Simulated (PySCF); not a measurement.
# Simulated absorption spectrum

Species: C7H6F2.
SMILES: `C=C1C=C(C(F)F)C1=C`

Method used: PySCF 2.14.0, density-fitted response routines, TDDFT PBE0/def2-SVPD, vertical, gas phase, core orbitals frozen in the response. Isolated species at its GFN2-xTB geometry (one conformer only). Torsions of this conformer, `[CH2:1]=[C:2]1[CH:3]=[C:4]([CH:5]([F:6])[F:7])[C:8]1=[CH2:9]`: C3–C4–C5–F6 119°.

Each state is given a Gaussian of 0.3 eV full width at half maximum, with ε(max) = 2.175×10⁸ f / Δν̃ (Δν̃ the width in cm⁻¹). The width is an assumption, not a result. The curve ends short of the highest state used, and states not computed would add to its high-energy end.

(E (eV), ε (L mol⁻¹ cm⁻¹)): (4.42, 13), (4.48, 60), (4.54, 233), (4.60, 725), (4.66, 1824), (4.72, 3723), (4.78, 6171), (4.84, 8323), (4.90, 9146), (4.96, 8198), (5.02, 5995), (5.08, 3576), (5.14, 1738), (5.20, 688), (5.26, 221), (5.33, 45), (5.39, 9), (5.45, 2), (5.51, 0), (5.57, 0), (5.63, 3), (5.69, 24), (5.75, 132), (5.81, 596), (5.87, 2150), (5.93, 6225), (5.99, 14499), (6.05, 27311), (6.11, 42084), (6.17, 54290), (6.23, 61038), (6.29, 62938), (6.36, 60871), (6.42, 54556), (6.48, 43105), (6.54, 28812)

**Question.** Locate the maxima and give the states behind the curve.

**Answer.** 253 nm (4.90 eV), ε about 9100, made up of S1 (57%) and S2 (43%); 197 nm (6.29 eV), ε about 63000, made up of S3 (53%) and S4 (47%) (ε in L mol⁻¹ cm⁻¹; maxima over ε = 5, shares over 10%). The states used: S1 4.87 eV (f 0.060); S2 4.94 eV (f 0.046); S3 6.19 eV (f 0.524); S4 6.41 eV (f 0.509); S5 6.59 eV (f 0.0012); S6 6.80 eV (f 0.012); S7 6.89 eV (f 0.0005); S8 7.14 eV (f 0.0024).

**Question.** On this curve, what absorbance would a 10⁻³ mol/L sample give at 248 nm over a 1 cm path?

**Answer.** 248 nm is 4.999 eV, where ε is about 6800 L mol⁻¹ cm⁻¹, so A = ε c l ≈ 6.8 (Beer–Lambert, with the gas-phase spectrum and the assumed width).

**Question.** What would ε be at 6.29 eV, the highest of these maxima, with half the width (0.15 eV)?

**Answer.** About 40100 L mol⁻¹ cm⁻¹ against 62900, a factor of about 0.6; a lone state at its own centre would give exactly 2.

**Question.** Coming from long wavelengths, where does ε first pass 100 L mol⁻¹ cm⁻¹?

**Answer.** At about 275 nm (4.50 eV), 0.36 eV below S1.

Run time: the TDDFT PBE0/def2-SVPD run behind this (15 atoms in its input) needed 55 s (wall time) on one thread of Intel Xeon Platinum 8488C, with a peak memory of 0.95 GiB. The host was shared with other jobs.
